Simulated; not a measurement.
A run on C₂H₆B₂ (`BB1CC1`) with other settings.

```yaml
crystal:
  periodic: [false, false, false]
  atoms:
    - {symbol: B, position_ang: [-1.343119, 1.068288, -0.848707]}
    - {symbol: B, position_ang: [-0.220982, 0.177419, -0.143410]}
    - {symbol: C, position_ang: [0.533985, -1.170502, 0.041552]}
    - {symbol: C, position_ang: [0.941518, 0.001684, 0.875717]}
    - {symbol: H, position_ang: [-1.114252, 1.696521, -1.844153]}
    - {symbol: H, position_ang: [-2.456488, 1.142053, -0.409470]}
    - {symbol: H, position_ang: [-0.007897, -1.985283, 0.511855]}
    - {symbol: H, position_ang: [1.185907, -1.491743, -0.764978]}
    - {symbol: H, position_ang: [1.879160, 0.502039, 0.653968]}
    - {symbol: H, position_ang: [0.685368, 0.008426, 1.930724]}
basis:
  gaussian: {orbitals: ANO-RCC-VTZP}
hamiltonian: {xc: {name: wB97X}}
```

```sh
$ dft run in.yaml --threads 2 --pin off --events-out ev --progress --plain --max-ram 4352MiB
```

It prints (some lines left out):

```
Functional definition: wB97X
1312 factors; their error is unknown
376 factors; integrals over basis functions are off by at most 1.2e-5 eV
mean field evaluation 1: about -3519.9833 eV, gradient 4.0e1 eV
mean field evaluation 2: about -3521.4306 eV, gradient 3.3e1 eV
mean field evaluation 4: about -3523.9338 eV, gradient 7.3e-1 eV
mean field evaluation 8: about -3523.9199 eV, gradient 2.3e-1 eV
mean field -3523.92003100 eV, -129.5016725405 hartree, gradient 7.4e-5 eV, S^2 0.000000; 0 other end points of the search recorded, 0 dependent functions left out
reference -3523.91998596 eV, -129.5016708853 hartree; 14, 14 occupied and 190, 190 virtual orbitals, 1312 factors
Total energy: -3523.91998596 eV, -129.5016708853 hartree
Relativity: scalar
```

Run time 11 s (2 threads of an AMD EPYC 7B13 on a shared host); peak host memory 0.52 GiB.
